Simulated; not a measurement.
Results of a calculation; reference values are marked as such.
Pa16+, 75 electrons, occupied as [Xe] 4f14 5d7.

Level of theory: scalar-relativistic Kohn-Sham, exchange-only LDA, spin-polarised, spherical densities, point nucleus; open shells are filled with parallel spins first (spin-orbit coupling, left out, can overturn this in heavy ions) (a radial shooting solver on a logarithmic mesh with Libxc functionals).

Energy parts (eV):
total: -737563.74
kinetic: 864911.08
electron-nucleus: -1843381.95
Hartree: 252590.44
exchange: -11683.31

Orbitals (lengths in bohr, moments of r in powers of bohr; r(max) is where P^2 peaks; r(90%) holds 90 % of the orbital's charge):
orbital,occ.,eigenvalue (eV),<1/r>,r(90%),r(max),<r^4>
1s up,1,-113267.2,120.6,0.0257,0.008280,2.072e-07
1s down,1,-113267.2,120.6,0.0257,0.008280,2.072e-07
2s up,1,-21331.46,28.39,0.0909,0.04911,0.00002855
2s down,1,-21330.78,28.39,0.0909,0.04911,0.00002855
2p up,3,-17832.98,23.81,0.0885,0.04185,0.00002575
2p down,3,-17832.38,23.81,0.0885,0.04185,0.00002575
3s up,1,-5583.253,10.47,0.221,0.1389,0.001008
3s down,1,-5582.867,10.47,0.221,0.1389,0.001008
3p up,3,-4609.867,9.180,0.231,0.1415,0.001194
3p down,3,-4609.461,9.180,0.231,0.1415,0.001194
3d up,5,-3753.121,8.531,0.217,0.1155,0.0009199
3d down,5,-3752.568,8.531,0.217,0.1155,0.0009199
4s up,1,-1626.199,4.571,0.466,0.3094,0.02045
4s down,1,-1625.493,4.571,0.466,0.3094,0.02044
4p up,3,-1307.628,4.029,0.506,0.3302,0.02825
4p down,3,-1306.911,4.030,0.506,0.3302,0.02820
4d up,5,-983.1981,3.643,0.537,0.3332,0.03544
4d down,5,-982.3632,3.644,0.537,0.3333,0.03532
4f up,7,-637.5510,3.304,0.558,0.2895,0.04075
4f down,7,-636.6523,3.306,0.557,0.2895,0.04041
5s up,1,-573.4540,2.093,0.940,0.6404,0.3442
5s down,1,-570.1846,2.099,0.939,0.6393,0.3422
5p up,3,-471.5452,1.834,1.05,0.7072,0.5283
5p down,3,-467.8774,1.838,1.05,0.7059,0.5269
5d up,5,-360.8039,1.582,1.20,0.7872,0.8843
5d down,2,-356.9740,1.583,1.20,0.7860,0.8879
6s up,0,-277.8628,1.100,1.71,1.230,3.861
6s down,0,-275.1987,1.094,1.72,1.233,3.927
6p up,0,-239.5939,0.9855,1.90,1.367,5.812
6p down,0,-237.3710,0.9786,1.91,1.371,5.933

The highest occupied level is 5d down at -356.97 eV. Summed over all electrons, <r^2> = 15.39 bohr^2, which gives a Langevin (diamagnetic) susceptibility term of -12.2 x 10^-6 cm^3/mol. Spin moment in Bohr magnetons: 3. For comparison, the ionisation energy in NIST's Atomic Spectra Database is 369 eV (theoretical). In exact Kohn-Sham theory the highest level is minus the ionisation energy, but local and semilocal functionals leave it too shallow, through self-interaction and a potential that decays too fast; potentials with the right tail come closer. The density falls to 0.001 e/bohr^3 at r = 1.94 bohr.

The run behind this took 0.32 s on one thread (processor not recorded).
